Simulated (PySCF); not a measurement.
A survey of 29Si NMR shifts

Theory: NMR shieldings at PBE0/pcSseg-1/GIAO, GFN2-xTB geometry, in PySCF 2.14 (isolated molecule, non-relativistic Hamiltonian, rapidly exchanging positions averaged, single conformer).

Shieldings were converted by a linear fit to measured shifts: 29Si: δ = 279.94 − 0.822σ (rms 8.9 ppm, 72 shifts, 25.8 ppm with the 6 outliers that the fit left out vs TMS, solution or neat liquid). Occasional misses reach two or three times the rms, and more in compound classes unlike the fitted ones.

Question: Give the 29Si shifts of `CC[C@@H]1C[SiH2][C@H](Cl)CO1`, `C[SiH2][Si]([SiH3])([SiH3])[SiH3]`, `ClC1[SiH2]C[SiH2]C[SiH2]1`, `C=CC[Si@H]([SiH3])[SiH2]Cl`, `[SiH3]C[C@@H]1CC[C@@H](Cl)CO1`, `ClC[SiH]1[SiH2]CC[SiH2]1`.

Answer: 
```json
{"compound": "CC[C@@H]1C[SiH2][C@H](Cl)CO1", "environment": "silicon bonded to 2 C, 2 H, in a 6-membered ring", "δ (ppm)": "-42.8"}
{"compound": "[CH3:1][SiH2:2][Si:3]([SiH3:4])([SiH3:5])[SiH3:6]", "environment": "Si2: silicon bonded to C, Si, 2 H", "δ (ppm)": "-63.2"}
{"compound": "[CH3:1][SiH2:2][Si:3]([SiH3:4])([SiH3:5])[SiH3:6]", "environment": "Si4/5/6: silicon bonded to Si, 3 H (×3)", "δ (ppm)": "-97.5"}
{"compound": "[CH3:1][SiH2:2][Si:3]([SiH3:4])([SiH3:5])[SiH3:6]", "environment": "Si3: silicon bonded to 4 Si", "δ (ppm)": "-141.7"}
{"compound": "[Cl:1][CH:2]1[SiH2:3][CH2:4][SiH2:5][CH2:6][SiH2:7]1", "environment": "Si3/7: silicon bonded to 2 C, 2 H, in a 6-membered ring (×2)", "δ (ppm)": "-38.1"}
{"compound": "[Cl:1][CH:2]1[SiH2:3][CH2:4][SiH2:5][CH2:6][SiH2:7]1", "environment": "Si5: silicon bonded to 2 C, 2 H, in a 6-membered ring", "δ (ppm)": "-42.9"}
{"compound": "[CH2:1]=[CH:2][CH2:3][Si@H:4]([SiH3:5])[SiH2:6][Cl:7]", "environment": "Si6: silicon bonded to Cl, Si, 2 H", "δ (ppm)": "-32.5"}
{"compound": "[CH2:1]=[CH:2][CH2:3][Si@H:4]([SiH3:5])[SiH2:6][Cl:7]", "environment": "Si4: silicon bonded to C, 2 Si, H", "δ (ppm)": "-65.6"}
{"compound": "[CH2:1]=[CH:2][CH2:3][Si@H:4]([SiH3:5])[SiH2:6][Cl:7]", "environment": "Si5: silicon bonded to Si, 3 H", "δ (ppm)": "-104.3"}
{"compound": "[SiH3]C[C@@H]1CC[C@@H](Cl)CO1", "environment": "silicon bonded to C, 3 H", "δ (ppm)": "-70.7"}
{"compound": "[Cl:1][CH2:2][SiH:3]1[SiH2:4][CH2:5][CH2:6][SiH2:7]1", "environment": "Si3: silicon bonded to C, 2 Si, H, in a 5-membered ring", "δ (ppm)": "-59.7"}
{"compound": "[Cl:1][CH2:2][SiH:3]1[SiH2:4][CH2:5][CH2:6][SiH2:7]1", "environment": "Si4/7: silicon bonded to C, Si, 2 H, in a 5-membered ring (×2)", "δ (ppm)": "-63.1"}
```

Cost: 6 timed runs behind this (PBE0/pcSseg-1 NMR shielding; inputs of 18 to 22 atoms) took 37 to 67 s of wall time each (median 60 s), on one thread of various Arm Neoverse processors (where recorded). Some hosts were shared with other jobs.
